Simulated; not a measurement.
```yaml
crystal:
  periodic: [false, false, false]
  atoms:
    - {symbol: V, position_ang: [0.064011, 0.003474, 0.043006]}
    - {symbol: N, position_ang: [0.330364, 0.043733, 2.278243]}
    - {symbol: C, position_ang: [1.651021, -0.297236, 2.600908]}
    - {symbol: C, position_ang: [2.594243, 0.388964, 1.582017]}
    - {symbol: N, position_ang: [2.301171, -0.024236, 0.223945]}
    - {symbol: H, position_ang: [-0.000130, 0.983795, 2.618419]}
    - {symbol: H, position_ang: [-0.446656, -0.641696, 2.717377]}
    - {symbol: H, position_ang: [1.927676, -0.041975, 3.652490]}
    - {symbol: H, position_ang: [1.785482, -1.453325, 2.419958]}
    - {symbol: H, position_ang: [2.468922, 1.475915, 1.694092]}
    - {symbol: H, position_ang: [3.667039, 0.112700, 1.897213]}
    - {symbol: H, position_ang: [2.616619, -0.955561, 0.013744]}
    - {symbol: H, position_ang: [2.685043, 0.703757, -0.396680]}
    - {symbol: O, position_ang: [-1.889889, 0.064344, 0.210588]}
    - {symbol: C, position_ang: [-2.622044, 1.136198, 0.408552]}
    - {symbol: C, position_ang: [-4.094059, 0.908145, 0.569674]}
    - {symbol: C, position_ang: [-2.128773, 2.429854, 0.518678]}
    - {symbol: C, position_ang: [-0.731470, 2.855849, 0.377517]}
    - {symbol: C, position_ang: [-0.331125, 4.255476, 0.433363]}
    - {symbol: O, position_ang: [0.215431, 1.988988, 0.161432]}
    - {symbol: H, position_ang: [-4.727452, 1.798480, 0.884676]}
    - {symbol: H, position_ang: [-4.531980, 0.523414, -0.389616]}
    - {symbol: H, position_ang: [-4.278304, 0.085433, 1.342550]}
    - {symbol: H, position_ang: [-2.817577, 3.246841, 0.689399]}
    - {symbol: H, position_ang: [-1.152729, 4.894171, 0.753049]}
    - {symbol: H, position_ang: [-0.040232, 4.605662, -0.589292]}
    - {symbol: H, position_ang: [0.525224, 4.385342, 1.129441]}
    - {symbol: O, position_ang: [0.156861, -2.023140, 0.258875]}
    - {symbol: C, position_ang: [0.429628, -2.827103, -0.672381]}
    - {symbol: C, position_ang: [0.451643, -4.292898, -0.323711]}
    - {symbol: C, position_ang: [0.559262, -2.491488, -2.036746]}
    - {symbol: C, position_ang: [0.428283, -1.122890, -2.630844]}
    - {symbol: C, position_ang: [0.561773, -0.965818, -4.071664]}
    - {symbol: O, position_ang: [0.272875, -0.122826, -1.839466]}
    - {symbol: H, position_ang: [0.829670, -4.919023, -1.120087]}
    - {symbol: H, position_ang: [1.192360, -4.389727, 0.573712]}
    - {symbol: H, position_ang: [-0.481981, -4.644317, 0.086505]}
    - {symbol: H, position_ang: [0.684334, -3.269183, -2.775721]}
    - {symbol: H, position_ang: [0.826753, -1.864931, -4.674226]}
    - {symbol: H, position_ang: [1.255267, -0.134046, -4.307731]}
    - {symbol: H, position_ang: [-0.401859, -0.582523, -4.514042]}
basis:
  gaussian: {orbitals: 6-31G}
magnetization: {spin_polarized: true, initial_magnetization: 3}
hamiltonian: {xc: {name: r2SCAN}, dispersion: rvv10}
scf: {omitted_lower_state_checks: [starts]}
output: {forces: true}
```

```sh
$ dft run in.yaml --threads 2 --pin off --events-out ev --progress --plain --max-ram 32768MiB --backend cuda --devices 0, --max-vram 18GiB
```

It prints (some lines left out):

```
Functional definition: r2SCAN+rVV10
4017 factors; their error is unknown
mean field evaluation 1: about -49604.3079 eV, gradient 8.4e1 eV
mean field evaluation 2: about -49501.9666 eV, gradient 1.9e2 eV
mean field evaluation 4: about -49496.6002 eV, gradient 2.0e2 eV
mean field evaluation 8: about -49634.3362 eV, gradient 2.7e-1 eV
mean field -49634.33779366 eV, -1824.0282705546 hartree, gradient 1.7e-5 eV, S^2 3.770248; 0 other end points of the search recorded, 0 dependent functions left out
reference -49634.33782434 eV, -1824.0282716820 hartree; 83, 80 occupied and 152, 155 virtual orbitals, 4017 factors
Total energy: -49634.33782434 eV, -1824.0282716820 hartree
Atom 0 force     0.612472    -0.156895     1.485855 eV/Å
Atom 1 force    -5.888180    -0.314242     0.995121 eV/Å
Atom 2 force     2.650077    -2.332180    -0.037569 eV/Å
Atom 3 force     1.572795    -0.390792     2.356706 eV/Å
Atom 4 force    -0.545671     1.361134    -0.358096 eV/Å
Atom 5 force     0.757536    -0.685477    -0.522142 eV/Å
Atom 6 force     2.285302     1.522216    -1.420792 eV/Å
Atom 7 force     0.201169    -0.262778    -0.502477 eV/Å
Atom 8 force    -0.347189     1.939935     0.587028 eV/Å
Atom 9 force     0.058724    -0.086087    -0.348992 eV/Å
Atom 10 force    -1.110578     0.522923    -0.357426 eV/Å
Atom 11 force     0.280382    -0.491750    -0.358216 eV/Å
Atom 12 force    -0.332225    -0.787038    -0.282752 eV/Å
Atom 13 force    -0.121418    -0.382103    -0.033323 eV/Å
Atom 14 force    -0.303660     0.408598     0.335351 eV/Å
Atom 15 force    -1.689238    -0.748359     0.505269 eV/Å
Atom 16 force     2.054137     1.583028    -0.161078 eV/Å
Atom 17 force    -2.501082    -2.059457     0.135829 eV/Å
Atom 18 force     0.411567     1.440475    -0.224964 eV/Å
Atom 19 force     0.821872    -0.502125    -0.227222 eV/Å
Atom 20 force     1.049620    -0.763954    -0.372310 eV/Å
Atom 21 force     0.297024     0.174939     0.578648 eV/Å
Atom 22 force     0.259330     0.857211    -0.887464 eV/Å
Atom 23 force    -0.303500    -0.009829     0.047841 eV/Å
Atom 24 force    -0.123764     0.189197     0.165661 eV/Å
Atom 25 force     0.120018    -0.164970     0.621045 eV/Å
Atom 26 force    -0.240480     0.064574    -0.447346 eV/Å
Atom 27 force    -0.361752     2.412293     2.412347 eV/Å
Atom 28 force    -0.265539    -2.152411    -3.221425 eV/Å
Atom 29 force     2.276598     0.278787     2.096126 eV/Å
Atom 30 force    -0.197531     2.287519    -1.295066 eV/Å
Atom 31 force     0.727845    -4.604587     2.428751 eV/Å
Atom 32 force    -0.676149     1.181983    -2.269419 eV/Å
Atom 33 force    -0.304734     1.717691    -0.994523 eV/Å
Atom 34 force    -0.103532    -0.261177    -0.325678 eV/Å
Atom 35 force    -0.980240    -0.057138    -1.274792 eV/Å
Atom 36 force    -0.700529    -0.121500    -0.086902 eV/Å
Atom 37 force     0.125469    -0.371627     0.054063 eV/Å
Atom 38 force     0.002763     0.417417     0.794074 eV/Å
Atom 39 force     0.097390    -0.335010     0.060485 eV/Å
Atom 40 force     0.434898    -0.318435     0.349775 eV/Å
Dipole moment:     0.800191     0.187604     0.686513 e Å
Checks for a lower state left out: starts
```

Run time 12 s (2 threads of AMD EPYC 7R13 on a shared host and a share (18 GiB) of an NVIDIA H100 80GB HBM3), peak host memory 1.3 GiB.

The 6-31G sets use Cartesian d functions.
